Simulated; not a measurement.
Problem. All-electron calculation, scalar-relativistic Kohn-Sham, LB94 model potential, spin-unpolarised, spherical densities, finite nucleus; Fermi nuclear charge, rms radius of each element as measured or else 0.836 A^(1/3) + 0.57 fm. Program: a radial shooting solver on a logarithmic mesh with Libxc functionals. Response by self-consistent Sternheimer equations with the Hartree and adiabatic LDA kernel, the relativistic mass of each level held fixed and spin-orbit coupling left out. For heavy and open-shell atoms this level of theory can miss by tens of per cent. Rank K+, Xe, Db, N, Dy2+, Mn+, Zr, Be (NIST ground configurations) by static dipole polarisability, largest first.

Solution. Zr 91.51, Db 58.83, Be 42.85, Xe 27.03, Mn+ 22.20, Dy2+ 7.878, N 7.508, K+ 5.741 bohr^3.

Time and hardware: 8 timed runs behind this needed 0.11 to 1.2 s of wall time each (median 0.62 s), on one thread (processor not recorded).
